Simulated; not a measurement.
Results of a calculation; reference values are marked as such.
Problem. Isoelectronic series with 54 electrons, each ion in its NIST ground configuration. Code: a radial shooting solver on a logarithmic mesh with Libxc functionals. Model: Dirac Kohn-Sham, PBE, spin-unpolarised, spherical densities, finite nucleus; open shells are shared between the two j in proportion to 2j + 1; Fermi nuclear charge, rms radius of each element as measured or else 0.836 A^(1/3) + 0.57 fm. Total energies (hartree) and orbital eigenvalues (eV):

ion    configuration  E (hartree)      4f7/2      4f5/2
Cm42+  [Kr] 4d10 4f8  -30307.7476  -1980.625  -1998.753
Bk43+  [Kr] 4d10 4f8  -31103.2983  -2066.525  -2085.814
Cf44+  [Kr] 4d10 4f8  -31913.1015  -2154.120  -2174.622
Es45+  [Kr] 4d10 4f8  -32737.8204  -2243.406  -2265.177
Md47+  [Kr] 4d10 4f8  -34432.5376  -2427.051  -2451.529
No48+  [Kr] 4d10 4f8  -35303.4811  -2521.405  -2547.324
Lr49+  [Kr] 4d10 4f8  -36190.0309  -2617.447  -2644.868

Estimate the row of Fm46+ ([Kr] 4d10 4f8).

Solution. E (hartree) -33577.3538; 4f7/2 -2334.384; 4f5/2 -2357.480.

Cost: 8 timed runs behind this took 0.11 s of wall time each, on one thread (processor not recorded).
